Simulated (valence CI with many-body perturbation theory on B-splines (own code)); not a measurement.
## Rf21+: E2, M1 decay

Method: relativistic CI+MBPT: five valence electrons over a frozen Dirac-Fock core [Xe] 4f14 5d10, a basis of 7 s, 7 p, 7 d, 7 f, 4 g, 2 h functions for each j, with the one-electron correlation potential Σ1, the two-electron term Σ2, the three-electron term Σ3, Breit, model QED; selected CI, second order for the rest, scaled by the run's own slope (own B-spline code, finite nucleus).

No measured spectrum was set against this ion. As an estimate, terms of the open shell hold to a few per cent of their energy, and close levels can change places. Core correlation moves these levels by up to 18000 cm⁻¹, and in measured spectra 5 to 20 % of such shifts remained as error; rates that hang on mixing are uncertain with them. Among the levels kept, up to 510 cm⁻¹ of a level comes from second order outside the variational space, and about a tenth of that is noise between levels of different J, which matters for small intervals. The start configuration was taken from a lighter ion of the sequence.

Lines 1 to 50 of 120 in falling wavelength, among levels below 172670 cm⁻¹, chosen from the decays that carry over 1 % of a level's rate. Wavelengths and rates use the calculated energies, so an error of 2000 cm⁻¹ moves a line at 877.3 nm by 18 % and its rate by three times that or more. Electric multipoles are in the length gauge, E1 and E2 with the static RPA response of the core. Weak lines are less certain than strong ones. Lines between different terms over intervals too small for the method are left out, as are lines whose strength nearly cancels. Where a level lies close to another of its J and parity, the split of strength between their lines is uncertain.

Levels are named by their leading jj configuration (3d3/2^4 stands for four electrons in 3d with j = 3/2), which in mixed levels can hold well under half, so a name can repeat and another be missing. Letters in brackets count levels of one name in rising energy.

| λ vac (nm) | Upper | Lower | Type | A (s⁻¹) | Branch % |
| --- | --- | --- | --- | --- | --- |
| 1199 | (5f5/2^2 5f7/2 6s^2) J=7/2 [a] | (5f5/2^2 5f7/2 6s^2) J=9/2 [a] | M1 | 7.98e+00 | 5.3 |
| 877.3 | (5f5/2^2 5f7/2 6s^2) J=15/2 | (5f5/2^2 5f7/2 6s^2) J=13/2 | M1 | 2.08e+01 | 100.0 |
| 874.1 | (5f5/2 5f7/2^2 6s^2) J=1/2 | (5f5/2 5f7/2^2 6s^2) J=3/2 [a] | M1 | 1.26e+01 | 1.7 |
| 855.8 | (5f5/2 5f7/2^2 6s^2) J=15/2 | (5f5/2 5f7/2^2 6s^2) J=13/2 [a] | M1 | 1.11e+01 | 1.5 |
| 815.7 | (5f5/2^2 5f7/2 6s^2) J=9/2 [b] | (5f5/2^2 5f7/2 6s^2) J=7/2 [b] | M1 | 3.40e+01 | 18.7 |
| 788.1 | (5f5/2^2 5f7/2 6s^2) J=9/2 [a] | (5f5/2^2 5f7/2 6s^2) J=11/2 [a] | M1 | 1.42e+01 | 2.1 |
| 751.4 | (5f5/2^3 6s^2) J=5/2 | (5f5/2^3 6s^2) J=3/2 | M1 | 5.07e+00 | 95.1 |
| 642.4 | (5f5/2^2 5f7/2 6s^2) J=3/2 [a] | (5f5/2^3 6s^2) J=5/2 | M1 | 9.63e+00 | 2.4 |
| 635.7 | (5f5/2^2 5f7/2 6s^2) J=5/2 [a] | (5f5/2^3 6s^2) J=5/2 | M1 | 2.09e+01 | 4.6 |
| 603.9 | (5f5/2 5f7/2^2 6s^2) J=13/2 [b] | (5f5/2 5f7/2^2 6s^2) J=11/2 [a] | M1 | 8.07e+00 | 1.6 |
| 580.4 | (5f5/2 5f7/2^2 6s^2) J=11/2 [b] | (5f5/2 5f7/2^2 6s^2) J=9/2 [a] | M1 | 5.13e+01 | 7.5 |
| 578.7 | (5f5/2^2 5f7/2 6s^2) J=13/2 | (5f5/2^2 5f7/2 6s^2) J=11/2 [a] | M1 | 1.34e+02 | 100.0 |
| 568.3 | (5f5/2^2 5f7/2 6s^2) J=3/2 [b] | (5f5/2^2 5f7/2 6s^2) J=5/2 [a] | M1 | 1.47e+01 | 5.2 |
| 563.0 | (5f5/2^2 5f7/2 6s^2) J=3/2 [b] | (5f5/2^2 5f7/2 6s^2) J=3/2 [a] | M1 | 5.59e+01 | 19.9 |
| 560.5 | (5f5/2^2 5f7/2 6s^2) J=1/2 | (5f5/2^2 5f7/2 6s^2) J=3/2 [a] | M1 | 3.04e+01 | 5.5 |
| 559.7 | (5f5/2^2 5f7/2 6s^2) J=7/2 [a] | (5f5/2^3 6s^2) J=5/2 | M1 | 2.54e+00 | 1.7 |
| 558.5 | (5f5/2^2 5f7/2 6s^2) J=5/2 [b] | (5f5/2^2 5f7/2 6s^2) J=5/2 [a] | M1 | 1.28e+01 | 2.1 |
| 553.7 | (5f5/2 5f7/2^2 6s^2) J=7/2 [d] | (5f5/2 5f7/2^2 6s^2) J=5/2 [b] | M1 | 5.04e+01 | 5.5 |
| 512.7 | (5f5/2^2 5f7/2 6s^2) J=11/2 [b] | (5f5/2^2 5f7/2 6s^2) J=13/2 | M1 | 1.33e+01 | 10.8 |
| 505.8 | (5f5/2 5f7/2^2 6s^2) J=11/2 [a] | (5f5/2^2 5f7/2 6s^2) J=11/2 [b] | M1 | 2.41e+01 | 3.0 |
| 503.5 | (5f5/2^2 5f7/2 6s^2) J=9/2 [b] | (5f5/2^2 5f7/2 6s^2) J=7/2 [a] | M1 | 3.06e+00 | 1.7 |
| 483.3 | (5f5/2 5f7/2^2 6s^2) J=3/2 [a] | (5f5/2^2 5f7/2 6s^2) J=5/2 [b] | M1 | 5.78e+01 | 4.5 |
| 448.6 | (5f5/2 5f7/2^2 6s^2) J=17/2 | (5f5/2 5f7/2^2 6s^2) J=15/2 | M1 | 7.11e+01 | 15.7 |
| 427.0 | (5f5/2 5f7/2^2 6s^2) J=9/2 [a] | (5f5/2^2 5f7/2 6s^2) J=7/2 [b] | M1 | 5.49e+01 | 4.0 |
| 415.0 | (5f5/2^2 5f7/2 6s^2) J=11/2 [b] | (5f5/2^2 5f7/2 6s^2) J=9/2 [a] | M1 | 4.71e+01 | 38.2 |
| 396.2 | (5f5/2 5f7/2^2 6s^2) J=13/2 [a] | (5f5/2^2 5f7/2 6s^2) J=13/2 | M1 | 1.28e+02 | 8.4 |
| 392.6 | (5f5/2^2 5f7/2 6s^2) J=7/2 [b] | (5f5/2^3 6s^2) J=5/2 | M1 | 4.93e+02 | 95.3 |
| 391.8 | (5f5/2 5f7/2^2 6s^2) J=15/2 | (5f5/2^2 5f7/2 6s^2) J=15/2 | M1 | 2.73e+02 | 36.8 |
| 390.6 | (5f5/2 5f7/2^2 6s^2) J=7/2 [a] | (5f5/2^2 5f7/2 6s^2) J=7/2 [b] | M1 | 4.49e+01 | 3.7 |
| 383.9 | (5f5/2 5f7/2^2 6s^2) J=9/2 [b] | (5f5/2^2 5f7/2 6s^2) J=9/2 [b] | M1 | 2.24e+02 | 22.1 |
| 374.2 | (5f5/2 5f7/2^2 6s^2) J=7/2 [b] | (5f5/2^2 5f7/2 6s^2) J=9/2 [b] | M1 | 1.98e+01 | 4.4 |
| 373.1 | (5f5/2 5f7/2^2 6s^2) J=7/2 [c] | (5f5/2 5f7/2^2 6s^2) J=7/2 [b] | M1 | 7.99e+01 | 11.1 |
| 364.0 | (5f5/2 5f7/2^2 6s^2) J=7/2 [c] | (5f5/2 5f7/2^2 6s^2) J=9/2 [b] | M1 | 4.29e+01 | 5.9 |
| 361.3 | (5f5/2 5f7/2^2 6s^2) J=5/2 [a] | (5f5/2^2 5f7/2 6s^2) J=3/2 [b] | M1 | 9.32e+01 | 10.5 |
| 354.6 | (5f5/2^2 5f7/2 6s^2) J=9/2 [b] | (5f5/2^2 5f7/2 6s^2) J=9/2 [a] | M1 | 1.02e+02 | 56.2 |
| 352.3 | (5f5/2 5f7/2^2 6s^2) J=11/2 [b] | (5f5/2^2 5f7/2 6s^2) J=9/2 [b] | M1 | 9.59e+01 | 14.1 |
| 346.3 | (5f5/2^2 5f7/2 6s^2) J=3/2 [a] | (5f5/2^3 6s^2) J=3/2 | M1 | 3.91e+02 | 97.6 |
| 344.4 | (5f5/2^2 5f7/2 6s^2) J=5/2 [a] | (5f5/2^3 6s^2) J=3/2 | M1 | 4.37e+02 | 95.4 |
| 329.9 | (5f5/2^2 5f7/2 6s^2) J=11/2 [a] | (5f5/2^3 6s^2) J=9/2 | M1 | 9.12e+02 | 100.0 |
| 326.8 | (5f5/2 5f7/2^2 6s^2) J=13/2 [b] | (5f5/2 5f7/2^2 6s^2) J=13/2 [a] | M1 | 4.87e+01 | 9.5 |
| 324.9 | (5f5/2 5f7/2^2 6s^2) J=7/2 [d] | (5f5/2 5f7/2^2 6s^2) J=7/2 [b] | M1 | 1.30e+02 | 14.2 |
| 324.5 | (5f5/2 5f7/2^2 6s^2) J=7/2 [b] | (5f5/2^2 5f7/2 6s^2) J=5/2 [b] | M1 | 3.21e+02 | 71.0 |
| 322.4 | (5f5/2 5f7/2^2 6s^2) J=9/2 [a] | (5f5/2^2 5f7/2 6s^2) J=7/2 [a] | M1 | 3.11e+02 | 22.6 |
| 314.1 | (5f7/2^3 6s^2) J=9/2 | (5f5/2 5f7/2^2 6s^2) J=11/2 [a] | M1 | 7.66e+01 | 5.7 |
| 309.0 | (5f5/2 5f7/2^2 6s^2) J=1/2 | (5f5/2^2 5f7/2 6s^2) J=1/2 | M1 | 7.45e+01 | 9.9 |
| 308.3 | (5f5/2 5f7/2^2 6s^2) J=1/2 | (5f5/2^2 5f7/2 6s^2) J=3/2 [b] | M1 | 5.46e+02 | 72.5 |
| 307.8 | (5f5/2 5f7/2^2 6s^2) J=11/2 [b] | (5f5/2^2 5f7/2 6s^2) J=11/2 [b] | M1 | 4.18e+02 | 61.3 |
| 301.2 | (5f5/2 5f7/2^2 6s^2) J=7/2 [a] | (5f5/2^2 5f7/2 6s^2) J=7/2 [a] | M1 | 2.74e+02 | 22.8 |
| 300.1 | (5f5/2^2 5f7/2 6s^2) J=3/2 [b] | (5f5/2^3 6s^2) J=5/2 | M1 | 1.85e+02 | 65.7 |
| 298.7 | (5f5/2^3 6s^2) J=5/2 | (5f5/2^3 6s^2) J=9/2 | E2 | 2.60e-01 | 4.9 |

Cost: the run behind this took 23 min of wall time on one thread of Intel Xeon at 2.3 GHz. The host was shared with other jobs.
